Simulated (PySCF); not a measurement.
## A ladder of Hamiltonians for No⁸⁴⁺ (nobelium, charge +84)

Occupied: 1s1/2, 2s1/2, 2p1/2, 2p3/2, 3s1/2, 3p1/2, 3p3/2. Hartree-Fock calculated with PySCF 2.14 in an even-tempered Gaussian basis (16 s from 16 bohr⁻², ratio 2.7; 14 p from 19 bohr⁻², ratio 2.7), Gaussian nucleus throughout. NR is non-relativistic, sf-X2C the spin-free one-electron X2C Hamiltonian, X2C adds the bare one-electron spin-orbit term, X2C-SNSO screens it by Boettger's factors, DC is four-component Dirac-Coulomb, and the Gaunt and Breit terms are added at first order (total energies over the DC spinors, levels after relaxing the spinors in that mean field). QED terms are absent. Levels marked empty are virtual spinors of this ion; the basis has s and p functions only, so 3d, which can lie below the n = 4 levels, is absent.

| Hamiltonian | E (hartree) | E − E(DC) (hartree) | CPU seconds |
| --- | --- | --- | --- |
| NR | -23647.3335 | 3750.9421 | 0.33 |
| sf-X2C | -27204.1859 | 194.0897 | 0.3 |
| X2C | -27382.2858 | 15.9898 | 0.29 |
| X2C-SNSO | -27374.0366 | 24.2390 | 0.25 |
| DC | -27398.2756 | 0.0000 | 14 |
| DC+Gaunt | -27347.4787 | 50.7969 | 23 |
| DC+Breit | -27352.1242 | 46.1514 | 75 |

| level (eV) | NR | sf-X2C | X2C | X2C-SNSO | DC | DC+Gaunt | DC+Breit |
| --- | --- | --- | --- | --- | --- | --- | --- |
| 1s1/2 | -132877.4 | -158221.2 | -158068.9 | -158076.0 | -158371.7 | -157611.0 | -157664.6 |
| 2s1/2 | -29738.8 | -37189.4 | -37143.9 | -37145.9 | -37199.4 | -37101.7 | -37110.6 |
| 2p1/2 | -29144.2 | -31281.8 | -36390.0 | -36245.7 | -36299.8 | -36143.3 | -36155.6 |
| 2p3/2 | -29144.2 | -31281.8 | -29647.3 | -29676.7 | -29709.2 | -29620.1 | -29632.9 |
| 3s1/2 | -12270.6 | -14566.3 | -14553.0 | -14553.6 | -14567.0 | -14542.2 | -14545.2 |
| 3p1/2 | -12013.7 | -12870.5 | -14229.6 | -14192.4 | -14207.0 | -14167.9 | -14172.0 |
| 3p3/2 | -12013.7 | -12870.5 | -12417.5 | -12425.7 | -12433.5 | -12410.3 | -12414.5 |
| 4s1/2 (empty) | -6513.8 | -7408.2 | -7404.8 | -7404.9 | -7409.6 | -7400.0 | -7401.4 |
| 4p1/2 (empty) | -6402.1 | -6780.2 | -7294.6 | -7280.5 | -7286.1 | -7271.1 | -7272.9 |
| 4p3/2 (empty) | -6402.1 | -6780.2 | -6609.7 | -6612.8 | -6615.4 | -6606.7 | -6608.5 |

| interval (eV) | X2C | X2C-SNSO | DC | DC+Gaunt | DC+Breit |
| --- | --- | --- | --- | --- | --- |
| 2p3/2 − 2p1/2 | 6743 | 6569 | 6591 | 6523 | 6523 |
| 3p3/2 − 3p1/2 | 1812 | 1767 | 1773 | 1758 | 1757 |
| 4p3/2 − 4p1/2 | 684.9 | 667.7 | 670.7 | 664.4 | 664.5 |

Weight of the small component: 1s1/2 0.163, 2s1/2 0.0398, 2p1/2 0.0399, 2p3/2 0.0324, 3s1/2 0.0153, 3p1/2 0.0152, 3p3/2 0.0131, 4s1/2 0.00739, 4p1/2 0.00753, 4p3/2 0.00646.

Koopmans' value for the highest occupied level at DC+Breit: 12414.5 eV, against an ionisation energy of 12420 ± 200 eV (theoretical estimate listed by NIST; NIST Atomic Spectra Database, ionization energies); the former lacks relaxation, correlation, QED and recoil.

The whole ladder took 120 s of wall time on 1 thread of Intel(R) Xeon(R) Platinum 8375C CPU @ 2.90GHz (shared host), launched as `OMP_NUM_THREADS=1 python relrun2.py TASK.json OUT` (a driver that calls PySCF for each Hamiltonian).
